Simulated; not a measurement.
Reaction (ligand exchange at a Mg–C bond): `C[CH](C)[Mg][NH2]` + NH₃ → `[NH2][Mg][NH2]` + propane

Program: an electronic-structure code. Geometries: PBE0-D4/def2-TZVP. ΔE: electronic, gas phase. CCSD(T)/CBS adds triple-zeta CCSD(T) − MP2 to the extrapolated MP2 energy (def2 sets, frozen cores). This one scheme is used for every species. DFT in def2-TZVPP. For Mg outer-core shells are correlated without core-valence functions, which leaves a few kJ/mol of doubt a bond. Each species was taken in one conformer, which may not be the lowest.

CCSD(T)/CBS gives -1.03 eV.

Another level gave -1.01 eV. Which?
A. CAM-B3LYP/def2-TZVPP
B. PBE-D4/def2-TZVPP
C. PBE0-D4/def2-TZVPP
D. B2PLYP/def2-TZVPP

C. PBE0-D4 -1.01, CAM-B3LYP -1.15, B2PLYP -1.10, PBE-D4 -0.96 eV.

Largest T1 diagnostic among the species: 0.009.

At CCSD(T), def2-SVP lies −0.08 eV from the extrapolated value and def2-TZVPP −0.01 eV. From PBE to PBE0 (25 % exact exchange), in def2-TZVPP and without D4, ΔE moves by −0.05 eV.

CCSD(T)/CBS has its own doubt, a few kJ/mol and more with outer-core shells, so smaller differences from it don't rank the levels.

Wall times of runs on species here (4 to 14 atoms): PBE-D4/def2-TZVPP single point (4 runs), 1.1 to 2.6 s each; PBE0-D4/def2-TZVP vibrational analysis (4 runs), 7.5 s to 1.7 min each. They ran on 2 to 4 threads of AMD EPYC 7R13 or AMD EPYC 9R45 (where recorded). Some hosts were shared, so the times are rough. The program was a development build.
